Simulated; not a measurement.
Species: neutral einsteinium. Configuration: [Rn] 5f11 7s1 6f1 (not the ground configuration). All-electron calculation, Dirac Kohn-Sham, PBE, spin-unpolarised, spherical densities, finite nucleus; open shells are shared between the two j in proportion to 2j + 1; Fermi nuclear charge, rms radius 5.85 fm (estimated from 0.836 A^(1/3) + 0.57 fm). Program: a radial shooting solver on a logarithmic mesh with Libxc functionals.

Unscreened Slater integrals over Kohn-Sham orbitals (hartree). Large and small components are both included. Empty in this configuration: 6d3/2.

integral              value
F0(6f7/2,6f7/2)    0.053202
F2(6f7/2,6f7/2)    0.030812
F4(6f7/2,6f7/2)    0.020974
F6(6f7/2,6f7/2)    0.015679
F0(6f7/2,6f5/2)    0.053214
F2(6f7/2,6f5/2)    0.030810
F4(6f7/2,6f5/2)    0.020971
G2(6f7/2,6f5/2)    0.030810
G4(6f7/2,6f5/2)    0.020971
G6(6f7/2,6f5/2)    0.015677
F0(6f7/2,7s1/2)    0.065263
G3(6f7/2,7s1/2)  0.00058671
F0(6f7/2,5f7/2)    0.065363
F2(6f7/2,5f7/2)  0.00079170
F4(6f7/2,5f7/2)  7.6717e-05
F6(6f7/2,5f7/2)  3.4279e-05
G0(6f7/2,5f7/2)  5.6910e-05
G2(6f7/2,5f7/2)  4.9281e-05
G4(6f7/2,5f7/2)  3.4849e-05
G6(6f7/2,5f7/2)  2.6179e-05
F0(6f7/2,6d3/2)    0.065287
F2(6f7/2,6d3/2)   0.0042189
G3(6f7/2,6d3/2)  0.00038632
G5(6f7/2,6d3/2)  0.00026734
F0(6f5/2,6f5/2)    0.053226
F2(6f5/2,6f5/2)    0.030809
F4(6f5/2,6f5/2)    0.020968
F0(6f5/2,7s1/2)    0.065316
G3(6f5/2,7s1/2)  0.00060474
F0(6f5/2,5f7/2)    0.065402
F2(6f5/2,5f7/2)  0.00078368
F4(6f5/2,5f7/2)  6.9013e-05
G2(6f5/2,5f7/2)  3.6945e-05
G4(6f5/2,5f7/2)  2.6407e-05
G6(6f5/2,5f7/2)  1.9891e-05
F0(6f5/2,6d3/2)    0.065338
F2(6f5/2,6d3/2)   0.0042392
G1(6f5/2,6d3/2)  0.00068136
G3(6f5/2,6d3/2)  0.00039955
F0(7s1/2,7s1/2)     0.25378
F0(7s1/2,5f7/2)     0.32128
G3(7s1/2,5f7/2)    0.019080
F0(7s1/2,6d3/2)     0.27442
G2(7s1/2,6d3/2)     0.11283
F0(5f7/2,5f7/2)     0.78088
F2(5f7/2,5f7/2)     0.37919
F4(5f7/2,5f7/2)     0.24532
F6(5f7/2,5f7/2)     0.17939
F0(5f7/2,6d3/2)     0.39929
F2(5f7/2,6d3/2)     0.11642
G3(5f7/2,6d3/2)    0.050292
G5(5f7/2,6d3/2)    0.036956
F0(6d3/2,6d3/2)     0.31118
F2(6d3/2,6d3/2)     0.15686

Time and hardware: the run behind this took 0.26 s (wall time) on one thread (processor not recorded).
